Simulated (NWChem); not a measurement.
```csv
,SMILES,formula,geometry optimised at
A,C1=CCOC1,C4H6O,B3LYP/6-31G* (spherical d)
B,[AlH3],AlH3,PBE0-D3(BJ)/def2-TZVP
C,C=C1CCO1,C4H6O,B3LYP/6-31G* (spherical d)
D,C#CCCO,C4H6O,B3LYP/6-31G* (spherical d)
```

### Question
Rank by dipole moment, lowest first, as NWChem gives it at PBE/def2-TZVP. Flexible species stand in one conformer each, which need not be the lowest.

### Answer
B (0.00 D), A (1.52 D), D (1.88 D), C (2.15 D)
